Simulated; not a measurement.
Successive ionisation energies (eV) of one element, from differences of total energies of ions in their ground configurations, starting at charge 44: 2182.0, 2259.6, 2338.1, 2417.6, 2787.5, 2860.9, 2934.9, 3009.5, 3084.6, 3160.2, 3236.4, 3313.1, 3390.3, 3468.0, 3759.5, 3834.2, 3909.2, 3984.3, 4059.5, 4134.6, 4326.0, 4396.8. Method: non-relativistic Kohn-Sham, LDA (Slater exchange, Perdew-Wang correlation), spin-unpolarised, spherical densities, point nucleus; relativity is left out, which matters for an element this heavy; computed with a radial shooting solver on a logarithmic mesh with Libxc functionals. Which element is it?

Answer. Plutonium (Z = 94). The first species listed is Pu44+ in [Kr] 4d10 4f4, the last Pu65+ in [Ar] 3d10 4s1.

Run times: 23 timed runs behind this took 0.05 to 0.09 s of wall time each (median 0.08 s), on one thread (processor not recorded).
